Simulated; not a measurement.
Valence configurations of Pa+ (all share [Rn]). Method: non-relativistic Kohn-Sham, r2SCAN, spin-polarised, spherical densities, point nucleus; open shells are filled with parallel spins first (spin-orbit coupling, left out, can overturn this in heavy ions); meta-GGA in the generalised Kohn-Sham scheme; relativity is left out, which matters for an element this heavy; computed with a radial shooting solver on a logarithmic mesh with Libxc functionals. Energies are relative to 5f2 7s2; eigenvalues in eV for spin up.

[
 {"valence": "5f3 7s1", "E (eV)": "-6.474", "moment (Bohr magnetons)": "4", "e(5f)": "-11.016", "e(6d)": "-", "e(7p)": "-", "e(7s)": "-7.723"},
 {"valence": "5f2 6d1.5 7s0.5", "E (eV)": "-2.972", "moment (Bohr magnetons)": "4", "e(5f)": "-13.319", "e(6d)": "-8.675", "e(7p)": "-", "e(7s)": "-7.547"},
 {"valence": "5f2 6d1 7s1", "E (eV)": "-2.429", "moment (Bohr magnetons)": "4", "e(5f)": "-14.446", "e(6d)": "-9.368", "e(7p)": "-", "e(7s)": "-8.287"},
 {"valence": "5f2 6d0.5 7s1.5", "E (eV)": "-1.056", "moment (Bohr magnetons)": "3", "e(5f)": "-15.670", "e(6d)": "-10.000", "e(7p)": "-", "e(7s)": "-8.607"},
 {"valence": "5f2 7s2", "E (eV)": "0.000", "moment (Bohr magnetons)": "2", "e(5f)": "-16.803", "e(6d)": "-", "e(7p)": "-", "e(7s)": "-8.789"},
 {"valence": "5f1.5 7s2 7p0.5", "E (eV)": "6.034", "moment (Bohr magnetons)": "2", "e(5f)": "-20.167", "e(6d)": "-", "e(7p)": "-6.832", "e(7s)": "-9.786"},
 {"valence": "5f1 6d1 7s2", "E (eV)": "7.331", "moment (Bohr magnetons)": "2", "e(5f)": "-20.418", "e(6d)": "-12.018", "e(7p)": "-", "e(7s)": "-9.264"},
 {"valence": "5f1 7s2 7p1", "E (eV)": "13.364", "moment (Bohr magnetons)": "2", "e(5f)": "-23.562", "e(6d)": "-", "e(7p)": "-7.558", "e(7s)": "-10.706"},
 {"valence": "6d2 7s2", "E (eV)": "16.823", "moment (Bohr magnetons)": "2", "e(5f)": "-", "e(6d)": "-13.441", "e(7p)": "-", "e(7s)": "-9.636"},
 {"valence": "7s2 7p2", "E (eV)": "32.135", "moment (Bohr magnetons)": "2", "e(5f)": "-", "e(6d)": "-", "e(7p)": "-8.882", "e(7s)": "-12.432"}
]

NIST lists [Rn] 5f2 7s2 as the ground configuration; this level of theory puts 5f3 7s1 lower, by 6.474 eV. The energies are those of spherical high-spin densities, not of single terms. Relativity is left out, which favours d and f over s occupation in heavy atoms.

Time and hardware: 10 timed runs behind this took 0.22 to 0.26 s of wall time each (median 0.23 s), on one thread (processor not recorded).
